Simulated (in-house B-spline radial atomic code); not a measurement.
Checks on a self-consistent run for Rf⁴⁺, [Ar] (3d3/2)3 (3d5/2)6 4s2 4p6 4d10 4f14 5s2 5p6 5d10 5f14 6s2 6p6 7s1. Level of theory: Dirac-Hartree-Fock, average of the jj configuration, Fermi nucleus of rms radius 5.95324 fm; calculated with a radial B-spline atomic code at the basis-set limit.

```csv
orbital,q,ε (Eh),<1/r>,<r²>,small-component weight
1s1/2,2,-5816.28334,155.763,0.000181327,0.17074
2s1/2,2,-1154.64419,40.6714,0.00260878,0.041368
2p1/2,2,-1118.10580,40.7727,0.00173855,0.041685
2p3/2,4,-853.67079,26.3105,0.00288671,0.033172
3s1/2,2,-309.41387,14.5691,0.0169383,0.014517
3p1/2,2,-292.34302,14.4956,0.0149988,0.014503
3p3/2,4,-228.98604,10.6625,0.0208937,0.012026
3d3/2,3,-203.64279,10.5078,0.0156203,0.011805
3d5/2,6,-191.90723,9.8851,0.0169513,0.011316
4s1/2,2,-88.06581,6.25164,0.0762597,0.0055368
4p1/2,2,-80.11588,6.15083,0.0747767,0.005446
4p3/2,4,-62.16225,4.86559,0.0985642,0.0045375
4d3/2,4,-49.74145,4.72171,0.0946436,0.0043646
4d5/2,6,-46.67665,4.45869,0.101737,0.0040922
4f5/2,6,-30.30240,4.23102,0.0891985,0.0037386
4f7/2,8,-29.50187,4.15079,0.0920301,0.0036633
5s1/2,2,-22.96691,2.8322,0.308037,0.0019414
5p1/2,2,-19.50709,2.72237,0.325419,0.0018368
5p3/2,4,-14.70536,2.236,0.426876,0.0014862
5d3/2,4,-9.57207,2.02396,0.503788,0.0012629
5d5/2,6,-8.85725,1.92538,0.543287,0.0011739
5f5/2,6,-2.90112,1.50084,0.888259,0.00075379
5f7/2,8,-2.78518,1.46325,0.932434,0.00072271
6s1/2,2,-5.05883,1.20773,1.42553,0.00050604
6p1/2,2,-3.83957,1.10625,1.67136,0.0004358
6p3/2,4,-2.92862,0.894265,2.34666,0.00030588
7s1/2,1,-1.52212,0.494545,7.36936,0.00010287
```

Electron-electron repulsion V_ee = 13231.2398 hartree.

What total energy follows from the eigenvalues?

The eigenvalues count the repulsion twice, so E = Σqε - V_ee = -25262.370 - 13231.240 = -38493.609 hartree; the run printed -38493.609.

Does the Dirac virial theorem hold?

For a point nucleus E = -2c²Σq·w, with w the small-component weight. Here Σq·w = 1.0227 and c = 137.0360, so the ratio E/(-2c²Σq·w) is 1.002170; the finite nucleus accounts for the departure from 1.

What diamagnetic shielding (Lamb formula) and susceptibility (Langevin formula) do the radii give?

σ = (α²/3)Σq<1/r> = 988.881/(3·137.036²) = 17553 ppm, and χ = -0.79199×10⁻⁶·Σq<r²> = -37.43×10⁻⁶ cm³/mol with Σq<r²> = 47.261 bohr². Both are non-relativistic formulas without the paramagnetism of open shells; for so heavy an element the full relativistic shielding is larger by tens of per cent and can be twice as large.

Timing: the run behind this took 1.8 s (wall time) on one thread (processor not recorded).
